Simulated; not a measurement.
All-electron atom: the rhodium ion Rh3+ in [Kr] 4d4 5s2 (not the ground configuration).

Calculated with a radial shooting solver on a logarithmic mesh with Libxc functionals: scalar-relativistic Kohn-Sham, PBE, spin-polarised, spherical densities, finite nucleus; open shells are filled with parallel spins first (spin-orbit coupling, left out, can overturn this in heavy ions); Fermi nuclear charge, rms radius 4.4945 fm.

Energy parts (eV):
total: -130100.220
kinetic: 134743.835
electron-nucleus: -312076.623
Hartree: 50957.344
exchange-correlation: -3724.776

Orbitals (lengths in bohr, moments of r in powers of bohr):
| orbital | occ. | eigenvalue (eV) | <r^2> | <r> | <r^4> |
|---|---|---|---|---|---|
| 1s up | 1 | -23086.33 | 0.001438 | 0.03263 | 5.367e-06 |
| 1s down | 1 | -23086.34 | 0.001438 | 0.03263 | 5.367e-06 |
| 2s up | 1 | -3389.744 | 0.02374 | 0.1419 | 0.0009693 |
| 2s down | 1 | -3388.943 | 0.02374 | 0.1419 | 0.0009690 |
| 2p up | 3 | -3042.953 | 0.01870 | 0.1237 | 0.0006945 |
| 2p down | 3 | -3042.349 | 0.01869 | 0.1237 | 0.0006942 |
| 3s up | 1 | -645.7201 | 0.1746 | 0.3906 | 0.04689 |
| 3s down | 1 | -645.3191 | 0.1745 | 0.3905 | 0.04679 |
| 3p up | 3 | -531.7736 | 0.1771 | 0.3904 | 0.05071 |
| 3p down | 3 | -531.3131 | 0.1770 | 0.3903 | 0.05055 |
| 3d up | 5 | -349.7775 | 0.1637 | 0.3701 | 0.05080 |
| 3d down | 5 | -349.0513 | 0.1635 | 0.3700 | 0.05050 |
| 4s up | 1 | -130.2780 | 1.048 | 0.9633 | 1.623 |
| 4s down | 1 | -126.7045 | 1.042 | 0.9603 | 1.614 |
| 4p up | 3 | -97.3359 | 1.245 | 1.046 | 2.368 |
| 4p down | 3 | -93.6240 | 1.244 | 1.044 | 2.386 |
| 4d up | 4 | -49.1577 | 1.932 | 1.287 | 6.324 |
| 4d down | 0 | -45.5591 | 2.001 | 1.306 | 6.952 |
| 5s up | 1 | -34.0200 | 5.991 | 2.314 | 51.55 |
| 5s down | 1 | -32.6351 | 6.296 | 2.374 | 56.97 |

The highest occupied level is 5s down at -32.635 eV. The configuration is held as typed, so some empty levels lie below it. The density falls to 0.001 e/bohr^3 at r = 3.79 bohr. Summed over all electrons, <r^2> = 32.78 bohr^2, which gives a Langevin (diamagnetic) susceptibility term of -26 x 10^-6 cm^3/mol. Spin moment in Bohr magnetons: 4. The spin density at the nucleus is -0.739 e/bohr^3 (1s -0.053, 2s -1.556, 3s 0.652, 4s -2.921, 5s 3.139).

Time and hardware: the run behind this took 0.26 s of wall time on one thread of Arm Neoverse N1. The host was shared with other jobs, which can slow a run.
